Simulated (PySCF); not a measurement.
PySCF job for C5H6F2, SMILES C1C=C[C@@H]1C(F)F, M06-2X/def2-TZVP. The structure is a stationary point at PBE0-D3(BJ)/def2-SVP. The structure was generated by enumeration; whether it is a known compound was not checked. One conformer was computed; it need not be the lowest.

```python
import numpy as np
from pyscf import gto, scf, dft, lo
from pyscf.data import radii
from pyscf.prop.polarizability import rks as pol

mol = gto.M(
    atom='''
    F     1.84432881   -0.86786340   -0.52896649
    C     1.08847701    0.24603195   -0.37868862
    F     0.44421843    0.46029027   -1.54847577
    C     0.10593455    0.04553428    0.74692106
    C    -0.98915054    1.07477261    0.91633243
    C    -1.97443446    0.19184676    0.70121830
    C    -1.04257452   -0.97228255    0.47232187
    H     1.76787597    1.10069589   -0.20458335
    H     0.68454915   -0.17201129    1.66096697
    H    -0.96398954    2.14377272    1.14332461
    H    -3.06482334    0.27037480    0.69830674
    H    -1.04335714   -1.39008783   -0.54640610
    H    -1.10669232   -1.80000435    1.19674116
    ''',
    basis='def2-TZVP',
    charge=0,
    spin=0,
    max_memory=1600,
    verbose=4,
)
mf = dft.RKS(mol, xc='m06-2x').density_fit(auxbasis='def2-universal-jkfit')
mf.grids.level = 4
mf.conv_tol = 1e-10
mf.max_cycle = 100
mf.kernel()
mf.analyze()

dm = mf.make_rdm1()
dma, dmb = (dm[0], dm[1]) if dm.ndim == 3 else (dm / 2, dm / 2)
S, Zs, sl = mol.intor('int1e_ovlp'), mol.atom_charges(), mol.aoslice_by_atom()[:, 2:]
def atom_sum(d, blocks=sl):
    return np.array([d[p0:p1].sum() for p0, p1 in blocks])
pop = {'Mulliken': (atom_sum(np.diag(dma @ S)), atom_sum(np.diag(dmb @ S)))}
for name, c in (('lowdin', lo.orth_ao(mol, 'lowdin', pre_orth_ao=None)), ('meta_lowdin', lo.orth_ao(mol, 'meta_lowdin'))):
    c = S @ c
    pop[name] = (atom_sum(np.diag(c.T @ dma @ c)), atom_sum(np.diag(c.T @ dmb @ c)))
orbo = mf.mo_coeff[:, mf.mo_occ > 0]
c = S @ lo.vec_lowdin(lo.iao.iao(mol, orbo), S)
ref = lo.iao.reference_mol(mol).aoslice_by_atom()[:, 2:]
pop['IAO'] = (atom_sum(np.diag(c.T @ dma @ c), ref), atom_sum(np.diag(c.T @ dmb @ c), ref))
for name, (a, b) in pop.items():
    print(name, 'charges', (Zs - a - b).round(4), 'spin', (a - b).round(4))
PS, RS = (dma + dmb) @ S, (dma - dmb) @ S
mayer = np.array([[(PS[a:b, c:d] * PS[c:d, a:b].T + RS[a:b, c:d] * RS[c:d, a:b].T).sum() for c, d in sl] for a, b in sl])
c = S @ lo.orth_ao(mol, 'lowdin', pre_orth_ao=None)
wa, wb = c.T @ dma @ c, c.T @ dmb @ c
wiberg = np.array([[2 * (wa[a:b, e:f]**2 + wb[a:b, e:f]**2).sum() for e, f in sl] for a, b in sl])
for i in range(mol.natm):
    for j in range(i):
        if max(mayer[i, j], wiberg[i, j]) > 0.1:
            print(f'bond order {mol.atom_symbol(j)}{j + 1}-{mol.atom_symbol(i)}{i + 1}: Mayer {mayer[i, j]:.3f}, Wiberg (Lowdin) {wiberg[i, j]:.3f}')
# multipoles about the centre of nuclear charge
Zn = np.array([gto.charge(mol.atom_pure_symbol(i)) for i in range(mol.natm)])
O = Zn @ mol.atom_coords() / Zn.sum()
R = mol.atom_coords() - O
with mol.with_common_orig(O):
    r, rr = mol.intor('int1e_r'), mol.intor('int1e_rr').reshape(3, 3, mol.nao, mol.nao)
dip = (Zs @ R - np.einsum('xij,ij->x', r, dma + dmb)) * 2.541746473
q2 = np.einsum('a,ax,ay->xy', Zs, R, R) - np.einsum('xyij,ij->xy', rr, dma + dmb)
quad = (1.5 * q2 - 0.5 * np.trace(q2) * np.eye(3)) * 1.3450342
print('dipole / D', dip.round(4), 'traceless quadrupole (Buckingham) / D A', quad.round(4))
# charges fitted to the electrostatic potential on shells of 1.4 to 2.0 van der Waals radii
rv = radii.VDW[Zn]
leb = dft.LebedevGrid.MakeAngularGrid(50)[:, :3]
pts = np.vstack([p for s in (1.4, 1.6, 1.8, 2.0) for i in range(mol.natm) for p in [mol.atom_coord(i) + s * rv[i] * leb]
                 for p in [p[(np.linalg.norm(p[:, None] - mol.atom_coords(), axis=2) >= s * rv - 1e-6).all(1)]]])
A = 1 / np.linalg.norm(pts[:, None] - mol.atom_coords(), axis=2)
V = A @ Zs - np.hstack([np.einsum('gij,ij->g', mol.intor('int1e_grids', grids=p), dma + dmb) for p in np.array_split(pts, 40)])
n = mol.natm
esp = np.linalg.solve(np.block([[A.T @ A, np.ones((n, 1))], [np.ones((1, n)), np.zeros((1, 1))]]), np.r_[A.T @ V, mol.charge])[:n]
print('ESP charges', esp.round(4))
p = pol.Polarizability(mf)
p.max_cycle_cphf = 60
try:
    alpha = p.polarizability()
except RuntimeError as err:
    print('polarisability failed:', err)
```

Log of the run:

```
PySCF version 2.14.0

[INPUT] verbose = 4
[INPUT] num. atoms = 13
[INPUT] num. electrons = 54
[INPUT] charge = 0
[INPUT] spin (= nelec alpha-beta = 2S) = 0
[INPUT] symmetry False subgroup None
[INPUT] Mole.unit = angstrom
[INPUT] Symbol           X                Y                Z      unit          X                Y                Z       unit  Magmom
[INPUT]  1 F      1.844328810000  -0.867863400000  -0.528966490000 AA    3.485276334545  -1.640024139534  -0.999601795172 Bohr   0.0
[INPUT]  2 C      1.088477010000   0.246031950000  -0.378688620000 AA    2.056923441785   0.464933003393  -0.715617778289 Bohr   0.0
[INPUT]  3 F      0.444218430000   0.460290270000  -1.548475770000 AA    0.839451172184   0.869822548102  -2.926195115825 Bohr   0.0
[INPUT]  4 C      0.105934550000   0.045534280000   0.746921060000 AA    0.200187286629   0.086047318479   1.411476240070 Bohr   0.0
[INPUT]  5 C     -0.989150540000   1.074772610000   0.916332430000 AA   -1.869223616566   2.031025879084   1.731617331757 Bohr   0.0
[INPUT]  6 C     -1.974434460000   0.191846760000   0.701218300000 AA   -3.731140380304   0.362537834285   1.325110540533 Bohr   0.0
[INPUT]  7 C     -1.042574520000  -0.972282550000   0.472321870000 AA   -1.970180307250  -1.837347735194   0.892558976942 Bohr   0.0
[INPUT]  8 H      1.767875970000   1.100695890000  -0.204583350000 AA    3.340801405500   2.080013778534  -0.386606501146 Bohr   0.0
[INPUT]  9 H      0.684549150000  -0.172011290000   1.660966970000 AA    1.293610412304  -0.325054228433   3.138772675249 Bohr   0.0
[INPUT] 10 H     -0.963989540000   2.143772720000   1.143324610000 AA   -1.821676217545   4.051143314114   2.160570384375 Bohr   0.0
[INPUT] 11 H     -3.064823340000   0.270374800000   0.698306740000 AA   -5.791676732775   0.510934322984   1.319608489538 Bohr   0.0
[INPUT] 12 H     -1.043357140000  -1.390087830000  -0.546406100000 AA   -1.971659244709  -2.626885287791  -1.032557881792 Bohr   0.0
[...]
pop of  0 F 2py           1.67718
pop of  0 F 2pz           1.93890
pop of  0 F 3px           0.00291
pop of  0 F 3py           0.00226
pop of  0 F 3pz           0.00323
pop of  0 F 4px           0.00035
pop of  0 F 4py           0.00044
pop of  0 F 4pz           0.00033
pop of  0 F 3dxy          0.00305
pop of  0 F 3dyz          0.00105
pop of  0 F 3dz^2         0.00116
pop of  0 F 3dxz          0.00050
pop of  0 F 3dx2-y2       0.00153
pop of  0 F 4dxy          0.00029
pop of  0 F 4dyz          0.00011
pop of  0 F 4dz^2         0.00012
pop of  0 F 4dxz          0.00006
pop of  0 F 4dx2-y2       0.00014
pop of  0 F 4f-3          0.00008
pop of  0 F 4f-2          0.00005
pop of  0 F 4f-1          0.00006
pop of  0 F 4f+0          0.00003
pop of  0 F 4f+1          0.00003
pop of  0 F 4f+2          0.00001
pop of  0 F 4f+3          0.00014
pop of  1 C 1s            1.99996
pop of  1 C 2s            0.94173
pop of  1 C 3s            0.00689
pop of  1 C 4s            0.00042
pop of  1 C 5s            0.00013
pop of  1 C 2px           0.89233
pop of  1 C 2py           0.84292
pop of  1 C 2pz           0.78296
pop of  1 C 3px           0.00894
pop of  1 C 3py           0.00914
pop of  1 C 3pz           0.01050
pop of  1 C 4px           0.00050
pop of  1 C 4py           0.00050
pop of  1 C 4pz           0.00023
pop of  1 C 3dxy          0.00405
pop of  1 C 3dyz          0.00410
pop of  1 C 3dz^2         0.00324
pop of  1 C 3dxz          0.00436
pop of  1 C 3dx2-y2       0.00439
pop of  1 C 4dxy          0.00036
pop of  1 C 4dyz          0.00017
pop of  1 C 4dz^2         0.00042
pop of  1 C 4dxz          0.00020
pop of  1 C 4dx2-y2       0.00009
pop of  1 C 4f-3          0.00029
pop of  1 C 4f-2          0.00053
pop of  1 C 4f-1          0.00013
pop of  1 C 4f+0          0.00042
pop of  1 C 4f+1          0.00074
pop of  1 C 4f+2          0.00010
pop of  1 C 4f+3          0.00055
pop of  2 F 1s            1.99999
pop of  2 F 2s            1.83588
pop of  2 F 3s            0.00469
pop of  2 F 4s            0.00061
pop of  2 F 5s            0.00003
pop of  2 F 2px           1.86380
pop of  2 F 2py           1.93973
pop of  2 F 2pz           1.64535
pop of  2 F 3px           0.00358
pop of  2 F 3py           0.00316
pop of  2 F 3pz           0.00155
pop of  2 F 4px           0.00042
pop of  2 F 4py           0.00033
pop of  2 F 4pz           0.00039
pop of  2 F 3dxy          0.00040
pop of  2 F 3dyz          0.00132
pop of  2 F 3dz^2         0.00255
pop of  2 F 3dxz          0.00263
pop of  2 F 3dx2-y2       0.00044
pop of  2 F 4dxy          0.00004
pop of  2 F 4dyz          0.00014
pop of  2 F 4dz^2         0.00025
pop of  2 F 4dxz          0.00024
pop of  2 F 4dx2-y2       0.00005
pop of  2 F 4f-3          0.00001
pop of  2 F 4f-2          0.00005
pop of  2 F 4f-1          0.00005
pop of  2 F 4f+0          0.00008
pop of  2 F 4f+1          0.00016
pop of  2 F 4f+2          0.00005
pop of  2 F 4f+3          0.00001
pop of  3 C 1s            1.99995
pop of  3 C 2s            0.99202
pop of  3 C 3s            0.00255
pop of  3 C 4s            0.00062
pop of  3 C 5s            0.00004
pop of  3 C 2px           0.99260
pop of  3 C 2py           1.03251
pop of  3 C 2pz           1.06047
pop of  3 C 3px           0.00372
pop of  3 C 3py           0.00274
pop of  3 C 3pz           0.00312
pop of  3 C 4px           0.00030
pop of  3 C 4py           0.00023
pop of  3 C 4pz           0.00055
pop of  3 C 3dxy          0.00117
pop of  3 C 3dyz          0.00084
pop of  3 C 3dz^2         0.00168
pop of  3 C 3dxz          0.00178
pop of  3 C 3dx2-y2       0.00100
pop of  3 C 4dxy          0.00038
pop of  3 C 4dyz          0.00021
pop of  3 C 4dz^2         0.00044
pop of  3 C 4dxz          0.00032
pop of  3 C 4dx2-y2       0.00022
pop of  3 C 4f-3          0.00011
pop of  3 C 4f-2          0.00025
pop of  3 C 4f-1          0.00010
pop of  3 C 4f+0          0.00011
pop of  3 C 4f+1          0.00092
pop of  3 C 4f+2          0.00031
pop of  3 C 4f+3          0.00030
pop of  4 C 1s            1.99995
pop of  4 C 2s            1.00814
pop of  4 C 3s            0.00315
pop of  4 C 4s            0.00040
pop of  4 C 5s            0.00007
pop of  4 C 2px           1.02452
pop of  4 C 2py           1.06551
pop of  4 C 2pz           1.01434
pop of  4 C 3px           0.00436
pop of  4 C 3py           0.00298
pop of  4 C 3pz           0.00522
pop of  4 C 4px           0.00049
pop of  4 C 4py           0.00065
pop of  4 C 4pz           0.00040
pop of  4 C 3dxy          0.00157
pop of  4 C 3dyz          0.00117
pop of  4 C 3dz^2         0.00188
pop of  4 C 3dxz          0.00069
pop of  4 C 3dx2-y2       0.00081
pop of  4 C 4dxy          0.00021
pop of  4 C 4dyz          0.00008
pop of  4 C 4dz^2         0.00021
pop of  4 C 4dxz          0.00010
pop of  4 C 4dx2-y2       0.00049
pop of  4 C 4f-3          0.00069
pop of  4 C 4f-2          0.00007
pop of  4 C 4f-1          0.00074
pop of  4 C 4f+0          0.00039
pop of  4 C 4f+1          0.00018
pop of  4 C 4f+2          0.00025
pop of  4 C 4f+3          0.00007
pop of  5 C 1s            1.99995
pop of  5 C 2s            1.00970
pop of  5 C 3s            0.00317
pop of  5 C 4s            0.00038
pop of  5 C 5s            0.00008
pop of  5 C 2px           1.07669
pop of  5 C 2py           1.02268
pop of  5 C 2pz           0.97133
pop of  5 C 3px           0.00302
pop of  5 C 3py           0.00440
pop of  5 C 3pz           0.00431
pop of  5 C 4px           0.00069
pop of  5 C 4py           0.00036
pop of  5 C 4pz           0.00036
pop of  5 C 3dxy          0.00166
pop of  5 C 3dyz          0.00073
pop of  5 C 3dz^2         0.00203
pop of  5 C 3dxz          0.00108
pop of  5 C 3dx2-y2       0.00091
pop of  5 C 4dxy          0.00018
pop of  5 C 4dyz          0.00009
pop of  5 C 4dz^2         0.00020
pop of  5 C 4dxz          0.00005
pop of  5 C 4dx2-y2       0.00046
pop of  5 C 4f-3          0.00010
pop of  5 C 4f-2          0.00013
pop of  5 C 4f-1          0.00015
pop of  5 C 4f+0          0.00021
pop of  5 C 4f+1          0.00094
pop of  5 C 4f+2          0.00010
pop of  5 C 4f+3          0.00074
pop of  6 C 1s            1.99995
pop of  6 C 2s            1.01248
pop of  6 C 3s            0.00213
pop of  6 C 4s            0.00082
pop of  6 C 5s            0.00004
pop of  6 C 2px           1.00997
pop of  6 C 2py           1.02992
pop of  6 C 2pz           1.12890
pop of  6 C 3px           0.00285
pop of  6 C 3py           0.00359
pop of  6 C 3pz           0.00204
pop of  6 C 4px           0.00037
pop of  6 C 4py           0.00034
pop of  6 C 4pz           0.00046
pop of  6 C 3dxy          0.00123
pop of  6 C 3dyz          0.00145
pop of  6 C 3dz^2         0.00194
pop of  6 C 3dxz          0.00043
pop of  6 C 3dx2-y2       0.00065
pop of  6 C 4dxy          0.00019
pop of  6 C 4dyz          0.00036
pop of  6 C 4dz^2         0.00032
pop of  6 C 4dxz          0.00014
pop of  6 C 4dx2-y2       0.00023
pop of  6 C 4f-3          0.00030
pop of  6 C 4f-2          0.00002
pop of  6 C 4f-1          0.00077
pop of  6 C 4f+0          0.00030
pop of  6 C 4f+1          0.00001
pop of  6 C 4f+2          0.00035
pop of  6 C 4f+3          0.00006
pop of  7 H 1s            0.88405
pop of  7 H 2s            0.00642
pop of  7 H 3s            0.00323
pop of  7 H 2px           0.00075
pop of  7 H 2py           0.00092
pop of  7 H 2pz           0.00026
pop of  8 H 1s            0.87607
pop of  8 H 2s            0.00438
pop of  8 H 3s            0.00252
pop of  8 H 2px           0.00021
pop of  8 H 2py           0.00014
pop of  8 H 2pz           0.00064
pop of  9 H 1s            0.87333
pop of  9 H 2s            0.00507
pop of  9 H 3s            0.00280
pop of  9 H 2px           0.00003
pop of  9 H 2py           0.00081
pop of  9 H 2pz           0.00011
pop of  10 H 1s           0.87152
pop of  10 H 2s           0.00521
pop of  10 H 3s           0.00280
pop of  10 H 2px          0.00084
pop of  10 H 2py          0.00004
pop of  10 H 2pz          0.00007
pop of  11 H 1s           0.87151
pop of  11 H 2s           0.00452
pop of  11 H 3s           0.00260
pop of  11 H 2px          0.00011
pop of  11 H 2py          0.00019
pop of  11 H 2pz          0.00063
pop of  12 H 1s           0.87965
pop of  12 H 2s           0.00409
pop of  12 H 3s           0.00244
pop of  12 H 2px          0.00010
pop of  12 H 2py          0.00047
pop of  12 H 2pz          0.00030
 [note: PySCF takes these on meta-Lowdin orbitals]
 ** Mulliken atomic charges  **
charge of    0F =     -0.31106
charge of    1C =      0.47872
charge of    2F =     -0.30799
charge of    3C =     -0.10155
charge of    4C =     -0.13979
charge of    5C =     -0.10687
charge of    6C =     -0.20261
charge of    7H =      0.10436
charge of    8H =      0.11603
charge of    9H =      0.11786
charge of   10H =      0.11951
charge of   11H =      0.12045
charge of   12H =      0.11295
Dipole moment(X, Y, Z, Debye): -0.65339,  0.82229,  1.77503
Mulliken charges [-0.2108  0.2679 -0.2078 -0.1257 -0.152  -0.127  -0.2692  0.0989  0.1445
  0.1475  0.1429  0.1546  0.1363] spin [0. 0. 0. 0. 0. 0. 0. 0. 0. 0. 0. 0. 0.]
lowdin charges [ 0.141  -0.4547  0.1495 -0.2156 -0.1221 -0.1267 -0.1949  0.1269  0.161
  0.1295  0.1283  0.1425  0.1355] spin [0. 0. 0. 0. 0. 0. 0. 0. 0. 0. 0. 0. 0.]
meta_lowdin charges [-0.3111  0.4787 -0.308  -0.1016 -0.1398 -0.1069 -0.2026  0.1044  0.116
  0.1179  0.1195  0.1204  0.113 ] spin [0. 0. 0. 0. 0. 0. 0. 0. 0. 0. 0. 0. 0.]
IAO charges [-0.3225  0.4734 -0.3191 -0.1408 -0.1646 -0.1336 -0.2584  0.1339  0.146
  0.1464  0.1482  0.1492  0.1418] spin [0. 0. 0. 0. 0. 0. 0. 0. 0. 0. 0. 0. 0.]
bond order F1-C2: Mayer 1.037, Wiberg (Lowdin) 1.710
bond order C2-F3: Mayer 1.038, Wiberg (Lowdin) 1.711
bond order F1-C4: Mayer -0.010, Wiberg (Lowdin) 0.111
bond order C2-C4: Mayer 0.998, Wiberg (Lowdin) 1.170
bond order F3-C4: Mayer -0.016, Wiberg (Lowdin) 0.103
bond order C2-C5: Mayer -0.001, Wiberg (Lowdin) 0.129
bond order C4-C5: Mayer 1.021, Wiberg (Lowdin) 1.126
bond order C4-C6: Mayer -0.004, Wiberg (Lowdin) 0.399
bond order C5-C6: Mayer 1.878, Wiberg (Lowdin) 1.981
bond order C2-C7: Mayer 0.029, Wiberg (Lowdin) 0.125
bond order C4-C7: Mayer 0.966, Wiberg (Lowdin) 1.068
bond order C5-C7: Mayer -0.019, Wiberg (Lowdin) 0.390
bond order C6-C7: Mayer 1.027, Wiberg (Lowdin) 1.189
bond order C2-H8: Mayer 0.992, Wiberg (Lowdin) 0.866
bond order C4-H9: Mayer 0.936, Wiberg (Lowdin) 0.795
bond order C5-H10: Mayer 0.931, Wiberg (Lowdin) 0.872
bond order C6-H11: Mayer 0.946, Wiberg (Lowdin) 0.875
bond order C7-H12: Mayer 0.939, Wiberg (Lowdin) 0.855
bond order C7-H13: Mayer 0.958, Wiberg (Lowdin) 0.863
dipole / D [-0.6534  0.8223  1.775 ] traceless quadrupole (Buckingham) / D A [[ 1.7642  4.6107  1.6603]
 [ 4.6107  1.9965  0.6422]
 [ 1.6603  0.6422 -3.7606]]
ESP charges [-0.2068  0.1464 -0.1596  0.101  -0.3927 -0.0245 -0.2746  0.1271  0.0903
  0.2034  0.128   0.146   0.1158]
Isotropic polarizability 55.9343869288
Polarizability anisotropy 14.5737209158
```

The run converged.
